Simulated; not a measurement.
Polarisability of the polonium ion Po2+, [Hg] 6p2, at imaginary frequency. All-electron calculation, scalar-relativistic Kohn-Sham, LDA (Slater exchange, VWN5 correlation), spin-unpolarised, spherical densities, finite nucleus; Fermi nuclear charge, rms radius 5.5628 fm. Program: a radial shooting solver on a logarithmic mesh with Libxc functionals. Response by self-consistent Sternheimer equations with the Hartree and adiabatic LDA kernel, the relativistic mass of each level held fixed and spin-orbit coupling left out.

w (hartree)  alpha1(iw) (bohr^3)
0.00266                    16.31
0.0143                     16.30
0.0360                     16.24
0.0697                     16.04
0.118                      15.56
0.186                      14.60
0.280                      12.98
0.413                      10.71
0.605                      8.110
0.892                      5.671
1.35                       3.699
2.12                       2.212
3.59                       1.124
6.94                      0.4267
17.5                      0.1022

Static values: alpha1 = 16.31 bohr^3 (2.417 angstrom^3; uncoupled 26.87).

Cost: the run behind this took 0.91 s (wall time) on one thread (processor not recorded).
